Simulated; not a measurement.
Results of a calculation; reference values are marked as such.
Md II, configuration [Rn] 5f13 7s1 (the NIST ground configuration).

Code: a radial shooting solver on a logarithmic mesh with Libxc functionals. Model: scalar-relativistic Kohn-Sham, PBE, spin-unpolarised, spherical densities, point nucleus.

Energy parts (eV):
part                       energy
total                  -970188.11
kinetic                1199847.68
electron-nucleus      -2510190.87
Hartree                 355430.30
exchange-correlation    -15275.22

Orbitals (lengths in bohr, moments of r in powers of bohr; r(max) is where P^2 peaks; r(90%) holds 90 % of the orbital's charge):
| orbital | occ. | eigenvalue (eV) | r(90%) | r(max) | <1/r> | <r> |
|---|---|---|---|---|---|---|
| 1s | 2 | -146699.7 | 0.0221 | 0.006740 | 148.2 | 0.01176 |
| 2s | 2 | -28467.21 | 0.0776 | 0.04142 | 34.91 | 0.04938 |
| 2p | 6 | -22701.31 | 0.0779 | 0.03660 | 27.27 | 0.04751 |
| 3s | 2 | -7396.864 | 0.188 | 0.1182 | 12.70 | 0.1278 |
| 3p | 6 | -5832.142 | 0.202 | 0.1237 | 10.60 | 0.1346 |
| 3d | 10 | -4682.383 | 0.190 | 0.1016 | 9.712 | 0.1231 |
| 4s | 2 | -1985.939 | 0.392 | 0.2622 | 5.563 | 0.2743 |
| 4p | 6 | -1477.824 | 0.433 | 0.2855 | 4.740 | 0.3003 |
| 4d | 10 | -1039.642 | 0.457 | 0.2879 | 4.272 | 0.3102 |
| 4f | 14 | -599.3488 | 0.459 | 0.2458 | 3.933 | 0.2995 |
| 5s | 2 | -462.1943 | 0.782 | 0.5324 | 2.579 | 0.5552 |
| 5p | 6 | -299.0728 | 0.897 | 0.5983 | 2.176 | 0.6321 |
| 5d | 10 | -148.4115 | 1.06 | 0.6660 | 1.829 | 0.7294 |
| 6s | 2 | -68.9823 | 1.75 | 1.116 | 1.085 | 1.227 |
| 6p | 6 | -32.2058 | 2.31 | 1.374 | 0.8162 | 1.582 |
| 5f | 13 | -12.3130 | 1.75 | 0.8041 | 1.246 | 1.084 |
| 7s | 1 | -9.6799 | 5.03 | 2.973 | 0.3608 | 3.450 |

The highest occupied level is 7s at -9.680 eV. The density falls to 0.001 e/bohr^3 at r = 4.31 bohr. For comparison, the ionisation energy in NIST's Atomic Spectra Database is 12.4 eV (semi-empirical). In exact Kohn-Sham theory the highest level is minus the ionisation energy, but local and semilocal functionals leave it too shallow, through self-interaction and a potential that decays too fast; potentials with the right tail come closer.

Beside tabulated values, note that spin-unpolarised runs miss the spin-polarisation part of the exchange energy of open shells, and scalar-relativistic runs lack spin-orbit coupling.

Cost: the calculation behind this took 0.15 s of wall time on one thread (processor not recorded).
